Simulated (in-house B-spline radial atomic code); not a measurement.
Whole-atom quantities along the 54-electron series, configuration [Kr] 4d10 4f8. Computed with a B-spline radial code for spherical atoms: non-relativistic Hartree-Fock, average of the configuration, point nuclei.

This level leaves out relativity, spin-orbit splitting included, which matters for heavy ions.

```csv
ion,Z,E/Z² (Eh),Σ<r²> (bohr²),n(0)/Z³ (bohr⁻³),Lamb diamagnetic shielding (ppm),repulsion over attraction
Tm15+,69,-2.7025,10.259,0.71342,7706.62,0.14101
Yb16+,70,-2.7152,9.6725,0.71383,7842.89,0.13967
Lu17+,71,-2.7277,9.1421,0.71423,7979.08,0.13834
Hf18+,72,?,?,?,?,?
Ta19+,73,-2.7518,8.2191,0.71501,8251.27,0.1357
W20+,74,-2.7636,7.8149,0.71539,8387.27,0.1344
Re21+,75,-2.775,7.4426,0.71576,8523.23,0.13311
Os22+,76,-2.7863,7.0987,0.71612,8659.14,0.13183
Ir23+,77,-2.7973,6.78,0.71648,8795.01,0.13057
Pt24+,78,-2.8081,6.484,0.71683,8930.85,0.12933
Au25+,79,?,?,?,?,?
Hg26+,80,-2.8291,5.9509,0.7175,9202.44,0.12688
Tl27+,81,?,?,?,?,?
Pb28+,82,-2.8492,5.4847,0.71815,9473.91,0.12451
Bi29+,83,-2.859,5.273,0.71847,9609.62,0.12334
Po30+,84,-2.8686,5.074,0.71878,9745.31,0.1222
At31+,85,-2.878,4.8865,0.71908,9880.97,0.12107
Rn32+,86,-2.8873,4.7097,0.71938,10016.6,0.11995
Fr33+,87,-2.8963,4.5428,0.71968,10152.3,0.11886
Ra34+,88,-2.9052,4.3849,0.71996,10287.9,0.11778
Ac35+,89,-2.914,4.2355,0.72025,10423.5,0.11671
Th36+,90,-2.9226,4.0939,0.72052,10559.1,0.11566
Pa37+,91,-2.931,3.9594,0.72079,10694.7,0.11463
U38+,92,-2.9392,3.8318,0.72106,10830.2,0.11361
Np39+,93,-2.9473,3.7104,0.72132,10965.8,0.11261
Pu40+,94,-2.9553,3.5949,0.72158,11101.3,0.11162
```

Fill in the row of Hf18+.

E/Z² (Eh): -2.7399; Σ<r²> (bohr²): 8.6598; n(0)/Z³ (bohr⁻³): 0.71463; Lamb diamagnetic shielding (ppm): 8115.21; repulsion over attraction: 0.13701.

Fill in the row of Au25+.

E/Z² (Eh): -2.8187; Σ<r²> (bohr²): 6.2083; n(0)/Z³ (bohr⁻³): 0.71717; Lamb diamagnetic shielding (ppm): 9066.66; repulsion over attraction: 0.1281.

Fill in the row of Tl27+.

E/Z² (Eh): -2.8393; Σ<r²> (bohr²): 5.7102; n(0)/Z³ (bohr⁻³): 0.71783; Lamb diamagnetic shielding (ppm): 9338.19; repulsion over attraction: 0.12569.

With what power of Z does the column «Σ<r²> (bohr²)» change over this range?

A fit of the logarithm of its size against log Z from Z = 69 to 94 has slope -3.36. Unscreened non-relativistic hydrogenic orbitals would give -2.

Time and hardware: 26 timed runs behind this needed 0.05 to 0.11 s of wall time each (median 0.09 s), on one thread (processor not recorded).
